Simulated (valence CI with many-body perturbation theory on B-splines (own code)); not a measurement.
## Sensitivity of CI+MBPT for Pa XXVII

Calculated by valence CI with perturbative core correlation (CI+MBPT): five valence electrons over a frozen Dirac-Fock core [Kr] 4d10 4f14, radial functions for each j: 6 s, 6 p, 5 d, 3 f, 1 g, with the one-electron correlation potential Σ1, the two-electron term Σ2, the three-electron term Σ3, Breit, model QED; selected CI, second order for the rest, scaled by the run's own slope (own B-spline code, finite nucleus).

No measured spectrum was set against this ion. As an estimate, large intervals hold to a few tenths of a per cent, small ones and those within an open d or f shell to about a per cent. The list stops below the first excitations out of the core.

The reference run has the lowest level (5s^2 5p1/2^2 5p3/2) J=3/2 and an ionisation energy of 770.638 eV. Its largest variational space holds 10000 state functions.

Levels are named by their leading jj configuration (3d3/2^4 stands for four electrons in 3d with j = 3/2), which in mixed levels can hold well under half, so a name can repeat and another be missing.

Changed runs:
A. cutoff of virtual states (hartree) 16562 → 3180
B. highest l in the core sums 6 → 3
C. averaging of valence orbitals over low configurations on → off
D. correlating orbitals by l 3 3 3 2 1 → 2 2 1 1 0; natural orbitals for correlation on → off (bad on purpose)

Excitation energies of the reference run in cm⁻¹, and shifts in cm⁻¹:

```csv
Level,Reference,A,B,C,D
(5s^2 5p1/2 5p3/2^2) J=3/2,478827,-29,-1615,+1.7,-446
(5s^2 5p1/2 5p3/2^2) J=5/2,504876,-29,-909,+2.6,-0.9
(5s^2 5p1/2 5p3/2^2) J=1/2,537987,-29,-53,+1.9,+297
(5s^2 5p1/2^2 5d3/2) J=3/2,809779,-16,-1467,+13,+392
(5s^2 5p1/2^2 5d5/2) J=5/2,921323,-22,-726,+16,+221
(5s 5p1/2^2 5p3/2^2) J=5/2,1008020,-12,+22,+8.9,+33
(5s^2 5p3/2^3) J=3/2,1022040,-57,-1790,+3.3,-68
(5s 5p1/2^2 5p3/2^2) J=1/2,1068880,-10,+1217,+4.8,+252
(5s 5p1/2^2 5p3/2^2) J=3/2,1076800,-11,+4059,+5.1,+170
Ionisation energy (eV),770.638,-0.006,-0.361,+0.00094,-0.138
```

Timing: 5 timed runs behind this took 36 to 68 s of wall time each (median 61 s), on one thread of Arm Neoverse V2. The hosts were shared with other jobs, which can slow a run.
